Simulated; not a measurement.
# Which isomer of C2H7OSb gives these data?

These gas-phase data were calculated for one isomer of C2H7OSb at B3LYP-D3(BJ)/def2-SVP (harmonic, unscaled wavenumbers; equilibrium rotational constants with average atomic masses):

| Quantity | Value |
| --- | --- |
| rotational constants | 6, 2.707, 2.093 GHz |
| all wavenumbers above 1500 cm⁻¹ | 3825, 3124, 3107, 3088, 3052, 3017, 1879 |

Candidates:

(1) `C[CH2][SbH][OH]`, a singlet
(2) `[CH3][Sb]([CH3])[OH]`, a singlet

**Question.** Which candidate do the data belong to?

**Answer.** Candidate (1). 5 modes lie between 2750 and 3290 cm⁻¹, one for each C–H bond, while (2) has 6.

The same quantities for all candidates:

```
     rotational constants (GHz)               wavenumbers above 1500 cm⁻¹  E above the lowest, B3LYP-D3(BJ)/def2-SVP (kcal/mol)
(1)             6, 2.707, 2.093  3825, 3124, 3107, 3088, 3052, 3017, 1879                                                   6.1
(2)          3.86, 3.841, 3.068  3826, 3157, 3156, 3147, 3145, 3038, 3037                                                   0.0
```

Harmonic stretches to hydrogen usually lie a few per cent above observed fundamentals. Each candidate is one conformer. Atoms past krypton carry core potentials. Programs: an electronic-structure code.

Cost: 4 timed runs behind this (inputs of 11 atoms) needed 30 s to 2.4 min of wall time each, on 2 threads of Arm Neoverse V1. Launch command: `dft run input.yaml --threads 2 --pin off --max-ram 4350MiB --events-out events.jsonl --progress --plain --runs-dir runs`. The hosts were shared with other jobs. The program was a development build.
